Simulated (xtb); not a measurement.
xtb input (GFN1-xTB):

```bash
xtb mol.xyz --gfn 1 --sp --chrg 0 --uhf 1
```
mol.xyz:
```
17

C      2.54598133    -0.45040089    -0.45239677
C      1.56779912    -0.29083446     0.62702145
C      0.29592708    -0.06537201     0.82212590
C     -0.74999891     0.13856934    -0.26238923
C     -1.37347877     1.53240617    -0.14509301
C     -1.81994421    -0.95415133    -0.18210687
H      2.07275093    -0.35073380    -1.43978187
H      3.33632079     0.30169479    -0.38728445
H      3.02503792    -1.43197301    -0.41309111
H     -0.08945630    -0.01134683     1.84130190
H     -0.25441518     0.06405446    -1.23433553
H     -2.12701312     1.68837414    -0.92065414
H     -1.86192161     1.65553009     0.82508508
H     -0.61616043     2.31168466    -0.23977308
H     -2.57665235    -0.81585954    -0.95793112
H     -1.38047378    -1.94510420    -0.30313787
H     -2.32573071    -0.92762169     0.78663335
```

Output:

```
           -------------------------------------------------
          |                Calculation Setup                |
           -------------------------------------------------

           -------------------------------------------------
          |                 G F N 1 - x T B                 |
           -------------------------------------------------

        Reference                      10.1021/acs.jctc.7b00118
      * Hamiltonian:
        H0-scaling (s, p, d)           1.850000    2.250000    2.000000
        zeta-weighting                 0.000000
      * Dispersion:
        s8                             2.400000
        a1                             0.630000
        a2                             5.000000
        s9                             0.000000
      * Repulsion:
        kExp                           1.500000
        rExp                           1.000000
      * Coulomb:
        alpha                          2.000000
        third order                    atomic
        anisotropic                    false
      * Halogen bond correction:
        rad-scale                      1.300000
        damping                        0.440000

          ...................................................
          :                      SETUP                      :
          :.................................................:
          :  # basis functions                  46          :
          :  # atomic orbitals                  46          :
          :  # shells                           34          :
          :  # electrons                        35          :
          :  # halogen bonds                     0          :
          :  max. iterations                   250          :
          :  Hamiltonian                  GFN1-xTB          :
          :  restarted?                      false          :
          :  GBSA solvation                  false          :
          :  PC potential                    false          :
          :  electronic temp.          300.0000000     K    :
          :  accuracy                    1.0000000          :
          :  -> integral cutoff          0.2500000E+02      :
          :  -> integral neglect         0.1000000E-07      :
          :  -> SCF convergence          0.1000000E-05 Eh   :
          :  -> wf. convergence          0.2000000E-04 e    :
          :  Broyden damping             0.4000000          :
          :  net charge                          0          :
          :  unpaired electrons                  1          :
          ...................................................

 iter      E             dE          RMSdq      gap      omega  full diag
   1    -18.7764379 -0.187764E+02  0.817E+00    3.21       0.0  T
   2    -18.7984901 -0.220522E-01  0.496E+00    3.27       1.0  T
   3    -18.7992712 -0.781167E-03  0.448E-01    3.28       1.0  T
   4    -18.8002376 -0.966330E-03  0.719E-02    3.26       1.0  T
   5    -18.8002631 -0.255946E-04  0.143E-02    3.27       1.7  T
   6    -18.8002659 -0.279665E-05  0.200E-03    3.27      12.1  T
   7    -18.8002660 -0.191793E-07  0.657E-04    3.27      36.9  T
   8    -18.8002660 -0.177806E-08  0.716E-05    3.27     338.7  T
   9    -18.8002660 -0.253912E-10  0.306E-05    3.27     793.1  T

   *** convergence criteria satisfied after 9 iterations ***

         #    Occupation            Energy/Eh            Energy/eV
      -------------------------------------------------------------
         1        2.0000           -0.6572685             -17.8852
       ...           ...                  ...                  ...
        12        2.0000           -0.5093885             -13.8612
        13        2.0000           -0.4961708             -13.5015
        14        2.0000           -0.4847427             -13.1905
        15        2.0000           -0.4839091             -13.1678
        16        2.0000           -0.4680564             -12.7365
        17        2.0000           -0.4186733             -11.3927
        18        1.0000           -0.3391353              -9.2283 (HOMO)
        19                         -0.2190100              -5.9596 (LUMO)
        20                         -0.1364920              -3.7141
        21                         -0.1241644              -3.3787
        22                         -0.1207092              -3.2847
        23                         -0.1020961              -2.7782
       ...                                ...                  ...
        46                          0.7176401              19.5280
      -------------------------------------------------------------
                  HL-Gap            0.1201253 Eh            3.2688 eV
             Fermi-level           -0.3289885 Eh           -8.9522 eV

 SCC (total)                   0 d,  0 h,  0 min,  0.013 sec
 SCC setup                      ...        0 min,  0.000 sec (  0.851%)
 Dispersion                     ...        0 min,  0.000 sec (  0.425%)
 classical contributions        ...        0 min,  0.000 sec (  0.203%)
 integral evaluation            ...        0 min,  0.003 sec ( 24.661%)
 iterations                     ...        0 min,  0.003 sec ( 21.414%)
 molecular gradient             ...        0 min,  0.007 sec ( 51.275%)
 printout                       ...        0 min,  0.000 sec (  1.046%)

         :::::::::::::::::::::::::::::::::::::::::::::::::::::
         ::                     SUMMARY                     ::
         :::::::::::::::::::::::::::::::::::::::::::::::::::::
         :: total energy             -18.515984490016 Eh    ::
         :: gradient norm              0.020098877452 Eh/a0 ::
         :: HOMO-LUMO gap              3.268775345420 eV    ::
         ::.................................................::
         :: SCC energy               -18.800265965150 Eh    ::
         :: -> electrostatic           0.001174424236 Eh    ::
         :: repulsion energy           0.290370996852 Eh    ::
         :: dispersion energy         -0.006089521719 Eh    ::
         :: halogen bond corr.         0.000000000000 Eh    ::
         :: add. restraining           0.000000000000 Eh    ::
         :: total charge               0.000000000000 e     ::
         :::::::::::::::::::::::::::::::::::::::::::::::::::::

           -------------------------------------------------
          |                Property Printout                |
           -------------------------------------------------

    * Orbital Energies and Occupations

         #    Occupation            Energy/Eh            Energy/eV
      -------------------------------------------------------------
         1        2.0000           -0.6572685             -17.8852
       ...           ...                  ...                  ...
         6        2.0000           -0.5745877             -15.6353
         7        2.0000           -0.5448135             -14.8251
         8        2.0000           -0.5387148             -14.6592
         9        2.0000           -0.5307090             -14.4413
        10        2.0000           -0.5285260             -14.3819
        11        2.0000           -0.5230074             -14.2318
        12        2.0000           -0.5093885             -13.8612
        13        2.0000           -0.4961708             -13.5015
        14        2.0000           -0.4847427             -13.1905
        15        2.0000           -0.4839091             -13.1678
        16        2.0000           -0.4680564             -12.7365
        17        2.0000           -0.4186733             -11.3927
        18        1.0000           -0.3391353              -9.2283 (HOMO)
        19                         -0.2190100              -5.9596 (LUMO)
        20                         -0.1364920              -3.7141
        21                         -0.1241644              -3.3787
        22                         -0.1207092              -3.2847
        23                         -0.1020961              -2.7782
        24                         -0.0825689              -2.2468
        25                         -0.0661703              -1.8006
        26                         -0.0625966              -1.7033
        27                         -0.0569852              -1.5506
        28                         -0.0475117              -1.2929
        29                         -0.0437563              -1.1907
       ...                                ...                  ...
        46                          0.7176401              19.5280
      -------------------------------------------------------------
                  HL-Gap            0.1201253 Eh            3.2688 eV
             Fermi-level           -0.3289885 Eh           -8.9522 eV

  Mulliken/CM5 charges         n(s)   n(p)   n(d)
     1C    -0.05908 -0.20126   1.000  3.059  0.000
     2C    -0.07587 -0.09255   1.179  2.896  0.000
     3C    -0.05582 -0.11141   1.063  2.992  0.000
     4C     0.01693 -0.05337   1.054  2.929  0.000
     5C    -0.08866 -0.23703   1.012  3.077  0.000
     6C    -0.08866 -0.23703   1.012  3.077  0.000
     7H     0.04347  0.09474   0.957  0.000  0.000
     8H     0.03629  0.08767   0.964  0.000  0.000
     9H     0.03629  0.08767   0.964  0.000  0.000
    10H     0.03201  0.08829   0.968  0.000  0.000
    11H     0.02116  0.08072   0.979  0.000  0.000
    12H     0.03020  0.08185   0.970  0.000  0.000
    13H     0.02925  0.08145   0.971  0.000  0.000
    14H     0.03152  0.08349   0.968  0.000  0.000
    15H     0.03020  0.08185   0.970  0.000  0.000
    16H     0.03152  0.08349   0.968  0.000  0.000
    17H     0.02925  0.08145   0.971  0.000  0.000

Wiberg/Mayer (AO) data.
largest (>0.10) Wiberg bond orders for each atom

 ---------------------------------------------------------------------------
     #   Z sym  total        # sym  WBO       # sym  WBO       # sym  WBO
 ---------------------------------------------------------------------------
     1   6 C    3.997 --     2 C    1.089     9 H    0.967     8 H    0.967
                             7 H    0.942
     2   6 C    3.346 --     3 C    2.018     1 C    1.089
     3   6 C    3.986 --     2 C    2.018    10 H    0.946     4 C    0.933
     4   6 C    3.986 --     5 C    0.998     6 C    0.998    11 H    0.973
                             3 C    0.933
     5   6 C    3.996 --     4 C    0.998    13 H    0.987    14 H    0.986
                            12 H    0.983
     6   6 C    3.996 --     4 C    0.998    17 H    0.987    16 H    0.986
                            15 H    0.983
     7   1 H    1.002 --     1 C    0.942
     8   1 H    1.014 --     1 C    0.967
     9   1 H    1.014 --     1 C    0.967
    10   1 H    1.011 --     3 C    0.946
    11   1 H    1.008 --     4 C    0.973
    12   1 H    1.005 --     5 C    0.983
    13   1 H    1.004 --     5 C    0.987
    14   1 H    1.007 --     5 C    0.986
    15   1 H    1.005 --     6 C    0.983
    16   1 H    1.007 --     6 C    0.986
    17   1 H    1.004 --     6 C    0.987
 ---------------------------------------------------------------------------

Topologies differ in total number of bonds
Writing topology from bond orders to xtbtopo.mol

 dipole moment from electron density (au)
     X       Y       Z
  -0.1269   0.0290  -0.4180  total (Debye):    1.113

           -------------------------------------------------
          | TOTAL ENERGY              -18.515984490016 Eh   |
          | GRADIENT NORM               0.020098877452 Eh/α |
          | HOMO-LUMO GAP               3.268775345420 eV   |
           -------------------------------------------------

------------------------------------------------------------------------
------------------------------------------------------------------------
 total:
Note: The following floating-point exceptions are signalling: IEEE_DENORMAL
normal termination of xtb
 SCF:
```
